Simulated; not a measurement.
Input:
A basis named .json is the Basis Set Exchange file of that set.

Input:
```yaml
crystal:
  periodic: [false, false, false]
  atoms:
    - {symbol: O, position_ang: [-1.05752451, -0.01592736, -0.05367498]}
    - {symbol: H, position_ang: [-1.26037887, 0.85551842, 0.34715648]}
    - {symbol: H, position_ang: [-1.15319404, -0.67761238, 0.66373553]}
    - {symbol: O, position_ang: [1.05733295, -0.02561551, 0.05369969]}
    - {symbol: H, position_ang: [1.26821314, 0.84344485, -0.34816737]}
    - {symbol: H, position_ang: [1.14689228, -0.68900791, -0.66292238]}
basis:
  gaussian:
    orbitals: cc-pwCVTZ.json
total_charge: 1
magnetization: {spin_polarized: true, initial_magnetization: 1}
correlation: {method: ccsd_t, frozen_orbitals: {H: 0, O: 0}}
```

**Question.** What final total energy does it print?

**Answer.** -152.38772 Eh (CCSD(T,full)/cc-pwCVTZ).

This is the hemibonded water dimer cation, a doublet, at a B3LYP-D3(BJ)/def2-TZVP geometry. It need not be the lowest isomer of its formula. The reference is the C2-symmetric UHF determinant (-151.74340 Eh), a saddle point with respect to orbital rotations; a slightly lower UHF solution (-151.74343 Eh) gives a slightly higher CCSD energy.

The program attaches cautions to this result: other roots.
